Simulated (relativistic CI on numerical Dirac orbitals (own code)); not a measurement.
## Energy levels of Ds19+

Method of calculation: Dirac-Coulomb-Breit CI, orbitals from a KLI potential per configuration, QED by a radiative potential, unscaled Slater integrals (own radial code, finite nucleus).

Configurations in the expansion (outside the closed core [Xe] 4f14 5d10): 5f5.6s2.6p6, 5f7.6p6, 5f6.6s.6p6, 5f6.6s2.6p5, 5f7.6s.6p5, 5f3.6s2.6p6.6d2, 5f6.6p6.7s, 5f5.6s.6p6.7s, 5f3.6s2.6p6.7s2, 5f5.6p6.7s2. Levels of other configurations are missing.

```
No.  Configuration  Term     J  E (cm⁻¹)   %  Landé g          jj configuration (%)
  1    5f6.6s2.6p5   4D°   3/2       0.0  15    1.491          5f5/2^6 6p3/2^3 (90)
  2    5f6.6s2.6p5   6D°   5/2   31312.2  21    1.519    5f5/2^5 5f7/2 6p3/2^3 (88)
  3    5f6.6s2.6p5   6D°   1/2   37429.4  26    1.783    5f5/2^5 5f7/2 6p3/2^3 (89)
  4    5f6.6s2.6p5   4F°   3/2   41726.0  22    1.416    5f5/2^5 5f7/2 6p3/2^3 (91)
  5    5f6.6s2.6p5   8F°   7/2   48533.3  25    1.454    5f5/2^5 5f7/2 6p3/2^3 (55)
  6    5f6.6s2.6p5   8F°   9/2   56890.0  24    1.374    5f5/2^5 5f7/2 6p3/2^3 (56)
  7    5f6.6s2.6p5   6G°  13/2   59704.3  19    1.206    5f5/2^5 5f7/2 6p3/2^3 (80)
  8    5f6.6s2.6p5   4D°   1/2   60623.8  26    0.859    5f5/2^5 5f7/2 6p3/2^3 (72)
  9    5f6.6s2.6p5   8F°  11/2   61169.1  15    1.255    5f5/2^5 5f7/2 6p3/2^3 (66)
 10    5f6.6s2.6p5   4F°   5/2   62061.8  20    1.328    5f5/2^5 5f7/2 6p3/2^3 (60)
 11    5f6.6s2.6p5   6D°   3/2   64199.7  16    1.547    5f5/2^5 5f7/2 6p3/2^3 (53)
 12    5f6.6s2.6p5   4I°  15/2   65936.6  22    1.151    5f5/2^5 5f7/2 6p3/2^3 (89)
 13    5f6.6s2.6p5   4K°  11/2   67416.8  11    1.122    5f5/2^5 5f7/2 6p3/2^3 (80)
 14    5f6.6s2.6p5   4I°   9/2   72385.6  25    0.913    5f5/2^5 5f7/2 6p3/2^3 (92)
 15    5f6.6s2.6p5   6G°   7/2   74233.3  18    1.251    5f5/2^5 5f7/2 6p3/2^3 (57)
 16    5f6.6s2.6p5   4F°   3/2   75206.2  24    0.896    5f5/2^5 5f7/2 6p3/2^3 (79)
 17    5f6.6s2.6p5   4F°   5/2   77052.8  12    1.222    5f5/2^5 5f7/2 6p3/2^3 (65)
 18    5f6.6s2.6p5   4G°   7/2   83023.1  15    1.113    5f5/2^5 5f7/2 6p3/2^3 (67)
 19    5f6.6s2.6p5   8G°  13/2   83102.9  19    1.196    5f5/2^5 5f7/2 6p3/2^3 (55)
 20    5f6.6s2.6p5   4G°   9/2   83692.4  17    1.157    5f5/2^5 5f7/2 6p3/2^3 (64)
 21    5f6.6s2.6p5   8D°   3/2   83829.7  17    1.518  5f5/2^4 5f7/2^2 6p3/2^3 (75)
 22    5f6.6s2.6p5   4G°   5/2   84792.0  19    1.068    5f5/2^5 5f7/2 6p3/2^3 (74)
 23    5f6.6s2.6p5   6G°   9/2   85566.1  19    1.249    5f5/2^5 5f7/2 6p3/2^3 (49)
 24    5f6.6s2.6p5   4F°   7/2   88941.2  13    1.256  5f5/2^4 5f7/2^2 6p3/2^3 (49)
 25    5f6.6s2.6p5   6G°  11/2   89235.2  22    1.231    5f5/2^5 5f7/2 6p3/2^3 (50)
 26    5f6.6s2.6p5   4D°   1/2   90982.5  37    0.950  5f5/2^4 5f7/2^2 6p3/2^3 (72)
 27    5f6.6s2.6p5   4H°   7/2   91528.8  15    1.123    5f5/2^5 5f7/2 6p3/2^3 (64)
 28    5f6.6s2.6p5   6G°  13/2   92861.1  20    1.184  5f5/2^4 5f7/2^2 6p3/2^3 (63)
 29    5f6.6s2.6p5   8F°   9/2   93489.5  19    1.221  5f5/2^4 5f7/2^2 6p3/2^3 (39)
 30    5f6.6s2.6p5   8F°  11/2   96692.8  17    1.150  5f5/2^4 5f7/2^2 6p3/2^3 (53)
 31    5f6.6s2.6p5   8G°  15/2   98763.3  23    1.164  5f5/2^4 5f7/2^2 6p3/2^3 (83)
 32    5f6.6s2.6p5   4F°   5/2   99829.8  14    1.159  5f5/2^4 5f7/2^2 6p3/2^3 (59)
 33    5f6.6s2.6p5   6F°   3/2  100115.0  23    0.917  5f5/2^4 5f7/2^2 6p3/2^3 (75)
 34    5f6.6s2.6p5   6F°  11/2  100854.7  14    1.117  5f5/2^4 5f7/2^2 6p3/2^3 (74)
 35    5f6.6s2.6p5   6F°   5/2  100960.1  16    1.354  5f5/2^4 5f7/2^2 6p3/2^3 (69)
 36    5f6.6s2.6p5   6D°   1/2  107290.1  32    1.941  5f5/2^4 5f7/2^2 6p3/2^3 (76)
 37    5f6.6s2.6p5   4F°   3/2  108321.3  22    1.207  5f5/2^4 5f7/2^2 6p3/2^3 (65)
 38    5f6.6s2.6p5   4G°   7/2  108367.8  14    1.095  5f5/2^4 5f7/2^2 6p3/2^3 (53)
 39    5f6.6s2.6p5   4K°  15/2  108778.5  17    1.094  5f5/2^4 5f7/2^2 6p3/2^3 (92)
 40    5f6.6s2.6p5   4L°  17/2  108962.1  21    1.110  5f5/2^4 5f7/2^2 6p3/2^3 (94)
 41    5f6.6s2.6p5   6G°   3/2  109194.9  21    1.310  5f5/2^4 5f7/2^2 6p3/2^3 (79)
 42    5f6.6s2.6p5   6K°   9/2  109672.7  25    0.997  5f5/2^4 5f7/2^2 6p3/2^3 (84)
 43    5f6.6s2.6p5   6F°   5/2  110316.8  19    0.991  5f5/2^4 5f7/2^2 6p3/2^3 (73)
 44    5f6.6s2.6p5   4K°  13/2  111073.5  19    1.081  5f5/2^4 5f7/2^2 6p3/2^3 (77)
 45    5f6.6s2.6p5   6F°   7/2  111338.2  21    1.242  5f5/2^4 5f7/2^2 6p3/2^3 (78)
 46    5f6.6s2.6p5   6F°   9/2  114759.7  18    1.153  5f5/2^4 5f7/2^2 6p3/2^3 (77)
 47    5f6.6s2.6p5   6K°  11/2  114950.1  24    1.006  5f5/2^4 5f7/2^2 6p3/2^3 (87)
 48    5f6.6s2.6p5   6G°   7/2  116063.1  21    1.081  5f5/2^4 5f7/2^2 6p3/2^3 (73)
 49    5f6.6s2.6p5   6G°  11/2  116301.3  13    1.128  5f5/2^4 5f7/2^2 6p3/2^3 (79)
 50    5f6.6s2.6p5   4G°   5/2  117187.3  23    1.083  5f5/2^4 5f7/2^2 6p3/2^3 (65)
 51    5f6.6s2.6p5   4H°   9/2  117364.9  13    1.091  5f5/2^4 5f7/2^2 6p3/2^3 (70)
 52    5f6.6s2.6p5   4I°  13/2  117667.1  16    1.112  5f5/2^4 5f7/2^2 6p3/2^3 (75)
 53    5f6.6s2.6p5   4M°  21/2  118268.6  27    1.107  5f5/2^4 5f7/2^2 6p3/2^3 (89)
 54    5f6.6s2.6p5   4K°  17/2  118788.8  21    1.085  5f5/2^4 5f7/2^2 6p3/2^3 (87)
 55    5f6.6s2.6p5   6P°   7/2  119435.7  14    1.200  5f5/2^4 5f7/2^2 6p3/2^3 (75)
 56    5f6.6s2.6p5   6F°   5/2  119456.4  17    1.256  5f5/2^4 5f7/2^2 6p3/2^3 (77)
 57    5f6.6s2.6p5   6L°  19/2  119480.7  19    1.117  5f5/2^4 5f7/2^2 6p3/2^3 (82)
 58    5f6.6s2.6p5   4H°  11/2  119493.2  17    1.089  5f5/2^4 5f7/2^2 6p3/2^3 (74)
 59    5f6.6s2.6p5   4G°   9/2  119637.7  16    1.096  5f5/2^4 5f7/2^2 6p3/2^3 (67)
 60    5f6.6s2.6p5   4N°  23/2  119961.9  35    1.096  5f5/2^4 5f7/2^2 6p3/2^3 (94)
 61    5f6.6s2.6p5   6G°   9/2  120013.6  16    1.070  5f5/2^4 5f7/2^2 6p3/2^3 (71)
 62    5f6.6s2.6p5   2K°  13/2  120301.9  14    1.124  5f5/2^4 5f7/2^2 6p3/2^3 (75)
 63    5f6.6s2.6p5   4D°   3/2  121503.3  17    1.063  5f5/2^4 5f7/2^2 6p3/2^3 (85)
 64    5f6.6s2.6p5   6H°   7/2  121701.1  17    1.064  5f5/2^4 5f7/2^2 6p3/2^3 (86)
 65    5f6.6s2.6p5   6K°  15/2  122408.7  19    1.075  5f5/2^4 5f7/2^2 6p3/2^3 (82)
 66    5f6.6s2.6p5   4L°  19/2  122934.6  22    1.070  5f5/2^4 5f7/2^2 6p3/2^3 (92)
 67    5f6.6s2.6p5   4D°   1/2  123016.0  42    0.194  5f5/2^4 5f7/2^2 6p3/2^3 (91)
 68    5f6.6s2.6p5   4H°   7/2  123416.4  20    1.047  5f5/2^4 5f7/2^2 6p3/2^3 (78)
 69    5f6.6s2.6p5   6I°  13/2  123505.8  14    1.079  5f5/2^4 5f7/2^2 6p3/2^3 (87)
 70    5f6.6s2.6p5   6G°   5/2  124507.0  28    0.950  5f5/2^4 5f7/2^2 6p3/2^3 (81)
```

Energies count from the lowest computed level; ° marks odd parity. Filled j subshells are mostly left out of the jj labels.

The mean weight of the leading LS term, summed over parents, in these 70 levels is 20 %, and that of the leading jj configuration (from the same eigenvectors) 74 %, so jj coupling describes them better and the LS labels are nominal.

At this charge energies of transitions that change n are usually good to better than 1 %, and those within a shell (Δn = 0) to a few per cent. Terms inside the open d or f shell come out 10 to 20 % too wide with unscaled integrals. The computed lowest level isn't the tabulated ground level, which NIST ASD gives as 5f5 6H°5/2.

LS names give the leading component of a level, which can be under half, so a name can repeat, a term be missing and a line seem to break the LS rules.

Run time: the calculation behind this took 22 s of wall time on one thread (processor not recorded).
